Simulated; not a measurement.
Reaction (hydrogenolysis of a C–C bond): `CC[CH2][SbH2]` + H₂ → `C[CH2][SbH2]` + CH₄

Computed with an electronic-structure code on PBE0-D4/def2-TZVP structures; ΔE is electronic, products minus reactants. CCSD(T)/CBS adds triple-zeta CCSD(T) − MP2 to the extrapolated MP2 energy (def2 sets, frozen cores). This one scheme is used for every species. DFT in def2-TZVPP. Elements past krypton have def2 core potentials. For Sb outer-core shells are correlated without core-valence functions, which leaves a few kJ/mol of doubt a bond. Each species was taken in one conformer, which may not be the lowest.

`CC[CH2][SbH2]`:

Z-matrix (Å, degrees):
```
C
C 1 1.522
H 1 1.094 2 111.1
H 1 1.093 2 111.4 3 120.2
H 1 1.094 2 111.1 3 -119.7
C 2 1.518 1 112.5 3 59.9
H 2 1.095 1 109.7 3 -178.0
H 2 1.095 1 109.7 3 -62.2
Sb 6 2.167 2 115.6 1 -180.0
H 6 1.094 2 111.1 1 59.2
H 6 1.094 2 111.1 1 -59.2
H 9 1.712 6 93.7 2 45.9
H 9 1.712 6 93.7 2 -45.5
```

H₂:

Z-matrix (Å, degrees):
```
H
H 1 0.746
```

`C[CH2][SbH2]`:

```xyz
10

C     0.751    0.727   -0.403
C    -0.061   -0.531   -0.643
Sb   -1.354   -1.125    0.995
H     1.378    0.966   -1.269
H     1.408    0.618    0.463
H     0.105    1.588   -0.214
H     0.584   -1.392   -0.838
H    -0.715   -0.425   -1.512
H    -1.954    0.459    1.239
H    -0.143   -0.886    2.181
```

CH₄:

Z-matrix (Å, degrees):
```
C
H 1 1.090
H 1 1.090 2 109.5
H 1 1.090 2 109.5 3 -120.0
H 1 1.090 2 109.5 3 120.0
```

```json
{"level": "PBE0", "ΔE (kJ/mol)": "-72.6"}
{"level": "HF/def2-TZVPP", "ΔE (kJ/mol)": "-85.2"}
{"level": "HF/CBS(def2)", "ΔE (kJ/mol)": "-84.9"}
{"level": "MP2/CBS(def2)", "ΔE (kJ/mol)": "-61.5"}
```

What does CCSD(T)/CBS give? (Best estimate.)

The calculation gave: -65.1 kJ/mol. The listed levels differ from it by -7.5, -20.1, -19.8, 3.6 kJ/mol.

Largest T1 diagnostic among the species: 0.012.

The D4 term adds +8.1 kJ/mol with B3LYP and +4.6 kJ/mol with PBE0; it sums over pairs of atoms, weighted by their polarisabilities, and B3LYP, whose exchange is more repulsive, gets the larger term. In def2-TZVPP, CCSD(T) changes the Hartree–Fock value by +19.0 kJ/mol (the triples alone add +3.7 kJ/mol) and MP2 changes it by +22.5 kJ/mol.

B3LYP here is the variant with VWN-RPA as its local correlation; programs differ in this.

CCSD(T)/CBS has its own doubt, a few kJ/mol and more with outer-core shells, so smaller differences from it don't rank the levels.

Wall times of runs on species here (2 to 13 atoms): PBE0-D4/def2-TZVP vibrational analysis (3 runs), 0.15 s to 3 min each on 2 threads; PBE0-D4/def2-TZVPP single point (4 runs), 0.05 to 4 s each on 2 to 4 threads; PBE0-D4/def2-TZVP relaxation (4 runs), 0.15 to 28 s each on 2 to 4 threads; CCSD(T)/def2-TZVPP single point (4 runs), 0.1 s to 3.1 min each on 2 to 4 threads. The processor was Intel Xeon Platinum 8259CL (where recorded). Some hosts were shared with other jobs. The program was a development build.
